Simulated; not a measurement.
Reactions of FH$_{3}$O$_{2}$SSi (`O[Si](O)(F)S`).

Isolated molecules relaxed with PBE0-D4/def2-TZVP; ΔE leaves out vibrations. CBS: MP2 limit from def2 TZ/QZ plus the TZ coupled-cluster correction, frozen cores. This one scheme is used for every species, atoms too. For atomizations the MP2-based limit and the directly extrapolated one differ by several kJ/mol either way, and by 10 to 25 for some Ge, Se and Sn compounds, so smaller differences from it don't rank the levels. Open shells (•) are unrestricted, without spin–orbit coupling. Spin–orbit coupling would lower the free atoms: a little for F, O, S, Si. Bonds to Se are less sure, by a few kJ/mol each and by 10 to 20 or more in all where they break to atoms, as the def2 sets lack core-valence functions. Scalar relativity is left out up to krypton. One conformer a species, not always the lowest.

(1) Order these by ΔE at CCSD(T)/CBS, lowest first. (Estimate.)
A. `O[Si](O)(F)S` + H₂ → `O[SiH](O)S` + H–F
B. `O[Si](O)(F)S` + H–F → `O[Si](O)(F)F` + H₂S
C. `O[Si](O)(F)S` → F• + 3 H• + 2 O• + S• + Si•
D. `O[Si](O)(F)S` + H₂O → `O[Si](O)(O)F` + H₂S
E. `O[Si](O)(F)S` + `N[SiH2]F` → `O[Si](O)(F)N[SiH2]F` + H₂S
F. `O[Si](O)(F)S` + H₂Se → `O[Si](O)(F)[SeH]` + H₂S
G. `O[Si](O)(F)S` + CH₄ → `C[Si](O)(F)S` + H₂O
H. `O[Si](O)(F)S` + H₂ → `O[SiH](F)S` + H₂O

Largest T1 diagnostic: 0.012, for Si•.

Answers

(1) B (-94.4 kJ/mol), D (-55.8 kJ/mol), E (-22.0 kJ/mol), F (-0.9 kJ/mol), H (+91.2 kJ/mol), G (+108.3 kJ/mol), A (+135.4 kJ/mol), C (+3181.5 kJ/mol).

Wall times of runs on species here (2 to 12 atoms): PBE0-D4/def2-TZVP relaxation (15 runs), 0.15 s to 2.4 min each on 2 to 4 threads, plus one NVIDIA H100 GPU for one of the runs; PBE0-D4/def2-TZVP vibrational analysis (14 runs), 0.15 s to 2.4 min each on 2 to 4 threads. They ran on various AMD EPYC and Arm Neoverse processors (where recorded). Some hosts and some GPUs were shared, so the times are rough. The program was a development build.
